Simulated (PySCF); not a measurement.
All of these have the formula C3H12N2OSi. Computed with TDDFT CAM-B3LYP/def2-SVPD, vertical, gas phase, core orbitals frozen in the response in PySCF. Geometries: GFN2-xTB; one conformer of each isolated species. Triplets are in the Tamm–Dancoff approximation.

A. `CCCO[SiH](N)N`
B. `C[Si@@H](O)NCCN`
C. `CN([Si@H](O)NC)C`
D. `N[Si@@H](OC)CNC`

Lowest singlet levels (six at most, fewer where fewer were computed) with oscillator strengths:

1. 232 nm (f 0.002); 198 nm (f 0.001); 192 nm (f 0.010); 188 nm (f 0.017); 184 nm (f 0.050); 176 nm (f 0.011); T1 5.15 eV
2. 198 nm (f 0.008); 195 nm (f 0.023); 189 nm (f 0.003); 171 nm (f 0.026); 168 nm (f 0.016); 166 nm (f 0.017); T1 6.00 eV
3. 190 nm (f 0.018); 186 nm (f 0.057); 169 nm (f 0.009); 162 nm (f 0.007); 158 nm (f 0.005); 157 nm (f 0.026); T1 6.19 eV
4. 208 nm (f 0.012); 199 nm (f 0.001); 195 nm (f 0.018); 183 nm (f 0.036); 180 nm (f 0.013); 171 nm (f 0.014); T1 5.83 eV

Question: Which spectrum belongs to which structure?

Answer: 1 = D, 2 = B, 3 = A, 4 = C.
- A: S1 at 6.53 eV, HOMO→LUMO (52%), HOMO-1→LUMO (28%); Löwdin shares by element: HOMO nitrogen 76%, silicon 7%, hydrogen 6% or more; LUMO silicon 31%, hydrogen 25% or more, nitrogen 10% or more (atoms not listed hold the other 35%); HOMO -8.78 and LUMO 1.10 eV.
- B: S1 at 6.25 eV, HOMO→LUMO+1 (37%), HOMO→LUMO (26%), HOMO-1→LUMO+1 (10%); Löwdin shares by element: HOMO nitrogen 56%, carbon 17% or more (atoms not listed hold the other 27%); LUMO silicon 29%, oxygen 28%, hydrogen 21% or more (atoms not listed hold the other 23%); HOMO -8.11 and LUMO 1.12 eV.
- C: S1 at 5.96 eV, HOMO→LUMO (60%), HOMO→LUMO+1 (22%); Löwdin shares by element: HOMO nitrogen 54% or more, carbon 17% or more, silicon 6% (atoms not listed hold the other 24%); LUMO silicon 18%, oxygen 14%, carbon 12% or more, hydrogen 8% or more (atoms not listed hold the other 48%); HOMO -7.66 and LUMO 1.13 eV.
- D: S1 at 5.35 eV, HOMO→LUMO (76%), HOMO→LUMO+1 (14%); Löwdin shares by element: HOMO nitrogen 49% or more, carbon 22% or more, silicon 8% (atoms not listed hold the other 21%); LUMO hydrogen 24% or more, silicon 19%, nitrogen 9% or more (atoms not listed hold the other 48%); HOMO -7.33 and LUMO 0.98 eV.

Run times: 4 timed runs behind this (TDDFT CAM-B3LYP/def2-SVPD; inputs of 19 atoms) took 78 to 92 s of wall time each, on one thread of Arm Neoverse V1 or Arm Neoverse V2. The hosts were shared with other jobs.
